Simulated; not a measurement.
Reactions of C3H7AlO (`C=CC[O][AlH2]`).

Isolated molecules relaxed with PBE0-D4/def2-TZVP; ΔE leaves out vibrations. CCSD(T)/CBS is the MP2 limit (def2-TZVPP, def2-QZVPP) plus CCSD(T) − MP2 in def2-TZVPP, frozen cores. This one scheme is used for every species. Functionals use def2-TZVPP. B3LYP here is the variant with VWN-RPA as its local correlation; programs differ in this. One conformer a species, not always the lowest.

```json
{"reaction": "`C=CC[O][AlH2]` + `C[Si](O)(F)Cl` → `C[Si](F)(Cl)[O][AlH2]` + `C=CCO`", "B3LYP-D4 (kcal/mol)": "-6.5", "CCSD(T)/CBS(def2) (kcal/mol)": "-7.1"}
{"reaction": "`C=CC[O][AlH2]` + `NC(O)=S` → `NC(=S)[O][AlH2]` + `C=CCO`", "B3LYP-D4 (kcal/mol)": "6.8", "CCSD(T)/CBS(def2) (kcal/mol)": "6.6"}
{"reaction": "`C=CC[O][AlH2]` + `CN[SiH2]Cl` → `C=CN(C)[SiH2]Cl` + `C[O][AlH2]`", "B3LYP-D4 (kcal/mol)": "-0.5", "CCSD(T)/CBS(def2) (kcal/mol)": "1.1"}
{"reaction": "`C=CC[O][AlH2]` → `O[C]1([AlH2])CC1`", "B3LYP-D4 (kcal/mol)": "43.2", "CCSD(T)/CBS(def2) (kcal/mol)": "41.1"}
{"reaction": "`C=CC[O][AlH2]` + `O=CO` → `C=CCOC=O` + `[OH][AlH2]`", "B3LYP-D4 (kcal/mol)": "-2.3", "CCSD(T)/CBS(def2) (kcal/mol)": "-3.7"}
{"reaction": "`C=CC[O][AlH2]` + `OC[SiH](F)F` → `F[SiH](F)C[O][AlH2]` + `C=CCO`", "B3LYP-D4 (kcal/mol)": "-1.3", "CCSD(T)/CBS(def2) (kcal/mol)": "-1.2"}
```

Largest T1 diagnostic: 0.017, for `NC(=S)[O][AlH2]`.

Wall-clock times of runs on species here (5 to 14 atoms): PBE0-D4/def2-TZVPP single point (15 runs), 0.7 to 9 s each on 2 to 4 threads; CCSD(T)/def2-QZVPP single point (2 runs), 30 s to 8 min each on 2 threads. They ran on various AMD EPYC, Arm Neoverse and Intel Xeon processors (where recorded). Some hosts were shared, so the times are rough. The program was a development build.
